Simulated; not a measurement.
Species: B12H12, charge 0, multiplicity 1, gas phase. Level: PBE0-D3(BJ)/def2-SVPD // B3LYP-D3(BJ)/def2-SVP.  1 Ha = 27.2114 eV.

Relaxed geometry of the parent (a distorted neutral cage, not the regular icosahedron of the B12H12²⁻ dianion: one boron has no terminal hydrogen, and one hydrogen caps a triangular face of borons; the values below are for this structure):
```xyz
24

B     -0.0268     0.8397     1.3805
B      0.9324     1.4730     0.0126
B      1.4866     0.0145     0.9106
B      0.1109     0.9478    -1.4965
B      1.0223    -1.4506    -0.0198
B     -1.4380    -0.0684     0.7775
B      0.0500    -0.9104     1.4067
B     -0.8457     1.4463    -0.0446
B      1.5918     0.0733    -0.8637
B      0.1541    -0.7374    -1.2931
B     -0.8235    -1.5663    -0.0088
B     -1.4459     0.0711    -1.0174
H     -0.1430     1.4346     2.4174
H      1.5245     2.5136     0.0338
H      2.4792     0.0017     1.5802
H      0.1278     1.5275    -2.5440
H      1.6470    -2.4700    -0.0827
H     -2.4930    -0.1208     1.3420
H     -0.0231    -1.6263     2.3642
H     -1.5573     2.4068    -0.1202
H      2.5868     0.0416    -1.5300
H     -1.1071    -1.2867    -1.4076
H     -1.3969    -2.6140    -0.0759
H     -2.4132     0.0595    -1.7212
```

| state (all at the geometry of the parent) | total energy (Ha) |
|---|---|
| parent, N electrons | -304.94678 |
| N − 1 electrons | -304.55490 |
| N + 1 electrons | -305.06255 |

**Question.** Work out the vertical ionisation energy, the vertical electron affinity, and from them the chemical potential μ = −(IE + EA)/2, the hardness η = IE − EA and the electrophilicity μ²/(2η).

**Answer.** IE = E(N − 1) − E(N) = 0.39188 Ha = 10.66 eV. EA = E(N) − E(N + 1) = 0.11577 Ha = 3.15 eV. Both are measured against an electron at rest far away. Fundamental gap IE − EA = 7.51 eV. μ = −(10.66 + 3.15)/2 = -6.91 eV. η = 7.51 eV. μ²/(2η) = 3.18 eV.
